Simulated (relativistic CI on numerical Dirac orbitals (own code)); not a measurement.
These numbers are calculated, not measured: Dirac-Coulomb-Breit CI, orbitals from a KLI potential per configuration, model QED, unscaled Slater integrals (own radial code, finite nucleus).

The strongest absorption lines from the ground level of an ion, among the configurations computed and to levels below about 3970 eV (vacuum wavelength in nm, gf): 0.44626 (0.051), 0.45955 (0.068), 0.62481 (0.11), 0.67405 (0.23), 2.7676 (1.3), 8.6421 (0.19).

Which ion is it?
A. Pa LXI
B. Md LXXIII
C. Tl LIII
D. Pa LXIII

D. Pa LXIII has 29 electrons and the ground level 3d10.4s 2S_1/2; the strongest line goes to 3d10.4p 2P°_3/2. The pattern of lines fixes the number of electrons, and along that sequence the line energies rise steadily with the charge (about as its square where n changes within one kind of shell, about linearly where n is kept but much faster in heavy ions where fine structure, which grows about as Z⁴, sets the gap, and irregularly where shells cross), which fixes Z. Configurations outside the model, such as inner-shell arrays, can give stronger lines. At this charge energies of transitions that change n are usually good to better than 1 %, and those within a shell (Δn = 0) to a few per cent.

LS names give the leading component of a level, which can be under half, so a name can repeat, a term be missing and a line seem to break the LS rules.

Timing: the run behind this took 0.56 s on one thread (processor not recorded).
